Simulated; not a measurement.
The europium ion Eu2+, 61 electrons, occupied as [Kr] 4d10 4f7 5s2 5p5 6s1 (not the ground configuration). All-electron calculation, Dirac Kohn-Sham, PBEsol, spin-unpolarised, spherical densities, finite nucleus; open shells are shared between the two j in proportion to 2j + 1; Fermi nuclear charge, rms radius 5.1115 fm. Program: a radial shooting solver on a logarithmic mesh with Libxc functionals.

Normalised radial functions P(r) = r R(r) (large component), r in bohr:

| r | 5s1/2 | 5p1/2 | 6s1/2 |
|---|---|---|---|
| 0.001685 | 0.0631 | 0.0052 | 0.0248 |
| 0.002283 | 0.0792 | 0.0076 | 0.0311 |
| 0.003095 | 0.0979 | 0.0113 | 0.0384 |
| 0.004161 | 0.1176 | 0.0168 | 0.0462 |
| 0.005639 | 0.1376 | 0.0256 | 0.0540 |
| 0.007642 | 0.1534 | 0.0390 | 0.0602 |
| 0.01036 | 0.1586 | 0.0591 | 0.0623 |
| 0.01392 | 0.1450 | 0.0869 | 0.0569 |
| 0.01887 | 0.1015 | 0.1248 | 0.0398 |
| 0.02558 | 0.0209 | 0.1692 | 0.0082 |
| 0.03439 | -0.0882 | 0.2086 | -0.0347 |
| 0.0466 | -0.2015 | 0.2227 | -0.0791 |
| 0.06316 | -0.2533 | 0.1765 | -0.0993 |
| 0.0856 | -0.1690 | 0.0431 | -0.0660 |
| 0.1151 | 0.0586 | -0.1507 | 0.0235 |
| 0.156 | 0.3131 | -0.3088 | 0.1231 |
| 0.2114 | 0.3318 | -0.2599 | 0.1288 |
| 0.2842 | -0.0101 | 0.0463 | -0.0076 |
| 0.3852 | -0.4592 | 0.4108 | -0.1816 |
| 0.522 | -0.4645 | 0.4296 | -0.1701 |
| 0.7075 | 0.1305 | -0.0385 | 0.0792 |
| 0.9512 | 0.7970 | -0.6355 | 0.3141 |
| 1.289 | 1.0083 | -0.9374 | 0.2612 |
| 1.747 | 0.7124 | -0.7870 | -0.1086 |
| 2.349 | 0.3129 | -0.4317 | -0.5032 |
| 3.183 | 0.0781 | -0.1469 | -0.6429 |
| 4.314 | 0.0099 | -0.0284 | -0.4619 |
| 5.847 | 0.0005 | -0.0026 | -0.1890 |
| 7.861 | 0.0000 | -0.0001 | -0.0416 |
| 10.65 | 0.0000 | 0.0000 | -0.0038 |

5s1/2: eigenvalue -63.034 eV, 4 radial nodes at r = 0.0272, 0.108, 0.282, 0.671 bohr, <r> = 1.37 bohr, 90 % of the charge inside 1.96 bohr. 5p1/2: eigenvalue -44.509 eV, 3 radial nodes at r = 0.0919, 0.274, 0.694 bohr, <r> = 1.53 bohr, 90 % of the charge inside 2.22 bohr. 6s1/2: eigenvalue -15.874 eV, 5 radial nodes at r = 0.0272, 0.108, 0.281, 0.653, 1.62 bohr, <r> = 3.38 bohr, 90 % of the charge inside 4.82 bohr.

Run time: the calculation behind this took 0.19 s (wall time) on one thread (processor not recorded).
